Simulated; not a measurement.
Consider the redistribution: `[CH2]1C[SiH2][AlH]1` + `OCBF` → `O[SiH]1C[CH2][AlH]1` + `CBF`.

Computed with an electronic-structure code on PBE0-D4/def2-TZVP structures; ΔE is electronic, products minus reactants. CCSD(T)/CBS adds triple-zeta CCSD(T) − MP2 to the extrapolated MP2 energy (def2 sets, frozen cores). This one scheme is used for every species. DFT in def2-TZVPP. One conformer a species, not always the lowest.

CCSD(T)/CBS gives -187.2 kJ/mol.

(1) Another level gave -179.6 kJ/mol. Which?
A. ωB97X-V/def2-TZVPP
B. PBE/def2-TZVPP
C. HF/def2-TZVPP
D. ωB97M-V/def2-TZVPP

Largest T1 diagnostic among the species: 0.012.

## Answers

(1) A. ωB97X-V -179.6, HF/def2-TZVPP -188.3, ωB97M-V -184.0, PBE -171.0 kJ/mol.

From PBE to PBE0 (25 % exact exchange), in def2-TZVPP and without D4, ΔE moves by −4.9 kJ/mol.

CCSD(T)/CBS has its own doubt, a few kJ/mol and more with outer-core shells, so smaller differences from it don't rank the levels.

Wall times of runs on species here: PBE0-D4/def2-TZVP vibrational analysis (3 runs), 48 s to 3.5 min each. They ran on 2 to 4 threads of AMD EPYC 7R13 or AMD EPYC 9R14 (where recorded). Some shared hosts; development build.
